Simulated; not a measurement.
Ligand-field states of trans-[Cr(NH3)2(acac)2]+ (C10H20CrN2O4⁺) at its PBE-D4/def2-SVP geometry (relaxed as a quartet).

```xyz
37

Cr   -0.001   -0.001    0.000
N     1.064    1.607    0.818
H     1.054    2.443    0.215
H     2.050    1.346    0.969
H     0.665    1.876    1.729
N    -1.067   -1.608   -0.819
H    -1.052   -2.445   -0.218
H    -0.671   -1.874   -1.732
H    -2.053   -1.347   -0.965
O    -0.840   -0.337    1.724
C    -0.559   -1.269    2.573
C    -1.480   -1.360    3.758
C     0.535   -2.154    2.442
C     1.510   -2.058    1.423
C     2.714   -2.958    1.429
O     1.455   -1.212    0.449
H    -1.191   -2.160    4.464
H    -1.494   -0.387    4.291
H    -2.519   -1.535    3.408
H     0.680   -2.912    3.223
H     2.723   -3.656    2.285
H     3.636   -2.341    1.449
H     2.751   -3.535    0.481
O     0.839    0.335   -1.724
C     0.560    1.269   -2.572
C     1.480    1.359   -3.758
C    -0.532    2.157   -2.440
C    -1.509    2.059   -1.423
C    -2.713    2.960   -1.429
O    -1.457    1.211   -0.450
H     1.207    2.174   -4.451
H     2.524    1.504   -3.408
H     1.470    0.394   -4.306
H    -0.675    2.916   -3.219
H    -2.716    3.664   -2.280
H    -2.754    3.531   -0.477
H    -3.635    2.344   -1.459
```

CASSCF(3,5) on the Cr 3d shell in def2-SVP, averaged with equal weights over 10 quartets and 12 doublets, then SC-NEVPT2; no spin–orbit coupling. The space holds no ligand orbitals and no second d shell, so covalent complexes are described poorly.

Q: Estimate the states' energies above the lowest.

A: 
```
     state  CASSCF (eV)  NEVPT2 (eV)
 quartet 1         0.00         0.00
 quartet 2         2.10         2.39
 quartet 3         2.18         2.52
 quartet 4         2.30         2.61
 quartet 5         3.13         3.30
 quartet 6         3.38         3.67
 quartet 7         3.50         3.78
 quartet 8         5.00         5.22
 quartet 9         5.21         5.55
quartet 10         5.39         5.72
 doublet 1         2.38         2.17
 doublet 2         2.39         2.20
 doublet 3         2.47         2.25
 doublet 4         2.51         2.30
 doublet 5         2.54         2.35
 doublet 6         3.46         3.25
 doublet 7         3.48         3.25
 doublet 8         3.59         3.39
 doublet 9         4.17         4.31
doublet 10         4.35         4.44
doublet 11         4.47         4.61
doublet 12         4.55         4.67
```
The lowest NEVPT2 state is a quartet. Run time 11 min (2 threads of AMD EPYC 7R13 on a shared host and a share (18 GiB) of an NVIDIA H100 80GB HBM3), peak host memory 3.7 GiB.
